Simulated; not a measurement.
Ionisation ladder of praseodymium, from Pr22+ to Pr43+. Each ion is in the ground configuration listed by NIST, and IE = E(next ion) - E(this ion). Calculated with a radial shooting solver on a logarithmic mesh with Libxc functionals: scalar-relativistic Kohn-Sham, LDA (Slater exchange, VWN5 correlation), spin-polarised, spherical densities, finite nucleus; open shells are filled with parallel spins first (spin-orbit coupling, left out, can overturn this in heavy ions); Fermi nuclear charge, rms radius 4.8919 fm.

| species | configuration | E (hartree) | IE, Delta-SCF (eV) | IE, NIST (eV) | kind | error (eV) |
|---|---|---|---|---|---|---|
| Pr22+ | [Kr] 4d1 | -9022.3966 | 662.63 | 663 | theory | -0.4 |
| Pr23+ | [Kr] | -8998.0453 | 812.56 | 803 | theory | +9.6 |
| Pr24+ | [Ar] 3d10 4s2 4p5 | -8968.1843 | 849.89 | 840 | theory | +9.9 |
| Pr25+ | [Ar] 3d10 4s2 4p4 | -8936.9514 | 887.03 | 880 | theory | +7.0 |
| Pr26+ | [Ar] 3d10 4s2 4p3 | -8904.3539 | 934.07 | 920 | theory | +14.1 |
| Pr27+ | [Ar] 3d10 4s2 4p2 | -8870.0274 | 972.83 | 985 | theory | -12.2 |
| Pr28+ | [Ar] 3d10 4s2 4p1 | -8834.2767 | 1011.3 | 1028 | theory | -16.7 |
| Pr29+ | [Ar] 3d10 4s2 | -8797.1115 | 1132.1 | 1124 | theory | +8.1 |
| Pr30+ | [Ar] 3d10 4s1 | -8755.5074 | 1175.4 | 1170 | semi-emp. | +5.5 |
| Pr31+ | [Ar] 3d10 | -8712.3123 | 2027.7 | 2019 | theory | +8.7 |
| Pr32+ | [Ar] 3d9 | -8637.7953 | 2119.3 | 2108 | theory | +11.3 |
| Pr33+ | [Ar] 3d8 | -8559.9141 | 2212.0 | 2202 | theory | +10.0 |
| Pr34+ | [Ar] 3d7 | -8478.6251 | 2305.8 | 2304 | theory | +1.8 |
| Pr35+ | [Ar] 3d6 | -8393.8885 | 2400.5 | 2400 | theory | +0.5 |
| Pr36+ | [Ar] 3d5 | -8305.6703 | 2523.0 | 2501 | theory | +22.0 |
| Pr37+ | [Ar] 3d4 | -8212.9521 | 2622.6 | 2628 | theory | -5.4 |
| Pr38+ | [Ar] 3d3 | -8116.5728 | 2723.4 | 2729 | theory | -5.6 |
| Pr39+ | [Ar] 3d2 | -8016.4908 | 2825.1 | 2838 | theory | -12.9 |
| Pr40+ | [Ar] 3d1 | -7912.6685 | 2927.8 | 2941 | theory | -13.2 |
| Pr41+ | [Ar] | -7805.0742 | 3267.2 | 3227 | theory | +40.2 |
| Pr42+ | [Ne] 3s2 3p5 | -7685.0072 | 3358.1 | 3319 | theory | +39.1 |
| Pr43+ | [Ne] 3s2 3p4 | -7561.5995 | 3448.0 | 3419 | theory | +29.0 |

Reference values: NIST Atomic Spectra Database (exp. = measured, semi-emp. = semi-empirical, theory = theoretical value adopted there). The ionisation energy per charge of the ion left behind rises most, in proportion, at Pr31+ ([Ar] 3d10), from 37.916 to 63.366 eV. Open shells are spherical and high-spin; term and fine-structure splittings are not resolved. Spin-orbit splitting is averaged out at the scalar-relativistic level.

Time and hardware: 23 timed runs behind this took 0.08 to 0.14 s of wall time each (median 0.1 s), on one thread (processor not recorded).
